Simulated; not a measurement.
Reaction (ligand exchange at the Si–N bond): `N[Si@H]1O[C@H]1Cl` + H–F → `F[Si@H]1O[C@@H]1Cl` + NH₃

Isolated molecules relaxed with PBE0-D4/def2-TZVP; ΔE leaves out vibrations. CCSD(T)/CBS is the MP2 limit (def2-TZVPP, def2-QZVPP) plus CCSD(T) − MP2 in def2-TZVPP, frozen cores. This one scheme is used for every species. DFT in def2-TZVPP. One conformer a species, not always the lowest.

| level | ΔE (kcal/mol) |
| --- | --- |
| CAM-B3LYP | -16.3 |
| SCS-MP2/def2-QZVPP | -15.0 |

What does CCSD(T)/CBS give? (Estimate.)

Computed: -14.2 kcal/mol. The listed levels differ from it by -2.1, -0.8 kcal/mol.

What do rigid-rotor, harmonic-oscillator terms from PBE0-D4/def2-TZVP frequencies (298.15 K, 1 bar) make of the CCSD(T)/CBS value? (An estimate is asked.)

The program gave: ΔZPE = +1.1 kcal/mol, ΔH = -13.4 kcal/mol, ΔS = 2 J/(mol·K), ΔG = -13.6 kcal/mol.

Largest T1 diagnostic among the species: 0.013.

In def2-TZVPP, CCSD(T) changes the Hartree–Fock value by +2.1 kcal/mol (the triples alone add +0.3 kcal/mol) and MP2 changes it by +2.8 kcal/mol. The D4 term adds +1.6 kcal/mol with B3LYP and +0.9 kcal/mol with PBE0; it sums over pairs of atoms, weighted by their polarisabilities, and B3LYP, whose exchange is more repulsive, gets the larger term.

CCSD(T)/CBS has its own doubt, a few kJ/mol and more with outer-core shells, so smaller differences from it don't rank the levels.

B3LYP here is the variant with VWN-RPA as its local correlation; programs differ in this.

Wall-clock times of runs on species here (2 to 9 atoms): PBE0-D4/def2-TZVPP single point (4 runs), 0.15 to 4 s each; MP2/def2-QZVPP single point (2 runs), 17 to 21 s each; PBE0-D4/def2-TZVP relaxation (4 runs), 0.76 to 50 s each; PBE0-D4/def2-TZVP vibrational analysis (4 runs), 1.2 s to 2.3 min each. They ran on 2 to 4 threads of AMD EPYC 7R13 or Arm Neoverse V1 (where recorded). Some hosts were shared, and the program was a development build.
